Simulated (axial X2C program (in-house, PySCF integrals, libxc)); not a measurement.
Values are calculated unless marked as measured or tabulated.
## CfH: input and output

Program: an in-house all-electron X2C program for linear molecules (integrals from PySCF).

Input:
```json
{"zs": [98, 1], "q": 0, "bas": ["dyall-cv3z", "dyall-v3z"], "levels": ["PBE0", "HF", "BHandHLYP", "B97-3", "PBEsol"], "cc": true, "r0": 2.0, "thr": -2.0, "nmax": 140}
```
```bash
python so2c.py task.json out
```

Keys: zs atomic numbers; q charge; bas basis sets; levels methods; cc coupled cluster on or off; r0 starting distance in Å; thr threshold in hartree for freezing inner shells (an s shell follows its p shell); nmax most natural virtual spinors. HF also brings MP2.

Output of the PBE0 step, 2c, at R = 2.065 Å for the state Ω = 17/2. It starts from the PBE0 orbitals of the search at 2.065 Å.

```
two-component X2C + atomic mean field  PBE0
basis functions 230  fitting functions 1051  grid points 5070
iter        total energy     max residual
   1     -33017.183546650     2.48e-05
   2     -33017.183546663     1.72e-05
   3     -33017.183546667     1.31e-05
   4     -33017.183546671     9.05e-06
   5     -33017.183546673     3.28e-06
   6     -33017.183546673     1.10e-06
converged
one-electron -44724.94824949  Coulomb 12270.55195597  exact exchange -134.98608723  xc functional -414.58080548  nuclear repulsion 25.11349476  atomic mean-field constant -38.33385521
```
Energies are in hartree; totals compare only within one Hamiltonian and basis.

The run behind this (2 atoms in its input) took 7.7 s of wall time on 2 threads of Arm Neoverse V2. The host was shared with other jobs.
